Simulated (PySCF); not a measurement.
C₈H₆O₂.
Structure used (PBE0-D3(BJ)/def2-SVP), in Å, numbered top down from 1:
```
atom  x, y, z in Å
C1     2.6413   -0.2276   -0.2705
C2     2.2740   -0.0718    1.0326
O3     0.9320    0.0232    1.1343
C4     0.4123   -0.0706   -0.1130
C5    -1.0241    0.0075   -0.2431
C6    -1.7953   -0.0732   -1.4535
C7    -3.0963    0.0495   -1.0762
O8    -3.1900    0.1981    0.2603
C9    -1.9410    0.1729    0.7624
C10    1.4267   -0.2270   -1.0216
H11    3.6550   -0.3307   -0.6510
H12    2.8308   -0.0120    1.9637
H13   -1.4203   -0.2057   -2.4654
H14   -4.0327    0.0500   -1.6278
H15   -1.8398    0.2824    1.8380
H16    1.3153   -0.3296   -2.0983
```

Level of theory: TDDFT CAM-B3LYP/def2-SVPD, vertical, gas phase, core orbitals frozen in the response (PySCF).

Each state is given a Gaussian of 0.4 eV full width at half maximum, with ε(max) = 2.175×10⁸ f / Δν̃ (Δν̃ the width in cm⁻¹). The width is an assumption, not a result. The curve ends short of the highest state used, and states not computed would add to its high-energy end.

(E (eV), ε (L mol⁻¹ cm⁻¹)): (4.48, 45), (4.58, 309), (4.67, 1293), (4.77, 4567), (4.86, 10572), (4.96, 19328), (5.05, 24737), (5.14, 23910), (5.24, 16566), (5.33, 8859), (5.43, 3223), (5.52, 1133), (5.62, 865), (5.71, 1770), (5.80, 3760), (5.90, 7607), (5.99, 12378), (6.09, 17120), (6.18, 18126), (6.28, 14621), (6.37, 9582), (6.46, 5467), (6.56, 2985), (6.65, 2000)

Q: Locate the maxima and give the states behind the curve.

A: 244 nm (5.08 eV), ε about 25000, made up of S1 (100%); 201 nm (6.16 eV), ε about 18000, made up of S4 (94%) (ε in L mol⁻¹ cm⁻¹; maxima over ε = 5, shares over 10%). The states used: S1 5.08 eV (f 0.374); S2 5.91 eV (f 0.035); S3 5.99 eV (f 0.0032); S4 6.17 eV (f 0.254); S5 6.47 eV (f 0.010); S6 6.51 eV (f 0.011); S7 6.73 eV (f 0.012); S8 7.03 eV (f 0.0021); S9 7.22 eV (f 0.073); S10 7.25 eV (f 0.0003).

Q: On this curve, what absorbance would a 10⁻⁴ mol/L sample give at 248 nm over a 1 cm path?

A: 248 nm is 4.999 eV, where ε is about 22000 L mol⁻¹ cm⁻¹, so A = ε c l ≈ 2.2 (Beer–Lambert, with the gas-phase spectrum and the assumed width).

Q: What would ε be at 5.08 eV, the highest of these maxima, with half the width (0.2 eV)?

A: About 50400 L mol⁻¹ cm⁻¹ against 25200, a factor of about 2.00; a lone state at its own centre would give exactly 2.

Q: Coming from long wavelengths, where does ε first pass 100 L mol⁻¹ cm⁻¹?

A: At about 274 nm (4.52 eV), 0.56 eV below S1.

The vertical ionisation energy (ΔSCF) is 7.85 eV, 0.60 eV above S10.

Time: 2.5 min. Hardware: one thread of an x86-64 server, on a shared host.

One conformer stands for the species.
